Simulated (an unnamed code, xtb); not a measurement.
## Two structures of C3H3CaLi

Structure a is a singlet given by its coordinates and structure b is a singlet given by its coordinates. Both are isolated molecules in the gas phase, relaxed with B3LYP-D3(BJ)/def2-SVP.

a (Å):

```
atom    x (Å)    y (Å)    z (Å)
   C   0.2481  -1.2702  -0.6186
   C   1.7610   0.8871  -0.6002
   C   1.0952  -0.3547  -0.7991
  Ca  -0.1700   0.5639   0.9638
  Li  -1.2943  -2.0680   0.2691
   H   2.7985   0.8226  -0.2341
   H  -1.7473  -0.8143   1.5030
   H   1.6959   1.6056  -1.4334
```

Close contacts (Å): C1–C3 1.26, C1–Ca4 2.46, C1–Li5 1.95, C2–C3 1.42, C2–Ca4 2.51, C3–Ca4 2.36, Ca4–Li5 2.95, C2–H6 1.10, C2–H8 1.10, Ca4–H7 2.16, Li5–H7 1.82.

b (Å):

```xyz
8

C    -2.2612   -0.1808   -1.8086
C    -1.0517   -0.2904   -2.1631
C     0.2768   -0.7272   -2.2159
Ca   -1.1168   -1.9373   -0.3849
Li   -3.9942    0.5390   -1.8994
H    -1.5127   -3.2458    1.1621
H     0.5823   -1.3046   -3.1011
H     1.0533   -0.0187   -1.8915
```

Close contacts (Å): C1–C2 1.27, C1–Ca4 2.53, C1–Li5 1.88, C2–C3 1.40, C2–Ca4 2.42, C3–Ca4 2.60, C3–H7 1.10, C3–H8 1.10, Ca4–H6 2.06.

Q: Estimate which is lower in electronic energy at CCSD(T)/def2-TZVP, and by roughly how much.

A: The CCSD(T)/def2-TZVP calculation puts structure a lower, by 0.326 eV.

How the difference moves with the method:

```
                level               geometry  E(b) − E(a) (eV)  departure from the last row (eV)  job, with rough time for the two
B3LYP-D3(BJ)/def2-SVP  B3LYP-D3(BJ)/def2-SVP              +0.422                            +0.097                optimisation, 61 s
         HF/def2-TZVP  B3LYP-D3(BJ)/def2-SVP              +0.242                            −0.083           part of the CCSD(T) run
        MP2/def2-TZVP  B3LYP-D3(BJ)/def2-SVP              +0.350                            +0.024           part of the CCSD(T) run
    CCSD(T)/def2-TZVP  B3LYP-D3(BJ)/def2-SVP              +0.326                                                  single point, 58 s
```

The levels shown agree on the order. The largest departure from CCSD(T)/def2-TZVP is that of B3LYP-D3(BJ)/def2-SVP, 0.097 eV. Levels run at GFN2-xTB geometries aren't shown.

With harmonic frequencies from B3LYP-D3(BJ)/def2-SVP (ideal gas, rigid rotor, one conformer each, 600 K, 1 atm): the zero-point term adds −0.056 eV; ΔH is +0.315 and ΔG +0.148 eV.

The correlated steps freeze 8 core orbitals; the last core shell of Ca and Li is correlated, in a basis made for valence electrons. Run with the unnamed code; the last row on 2 threads of Intel(R) Xeon(R) Platinum 8488C (Sapphire Rapids) on a shared host.
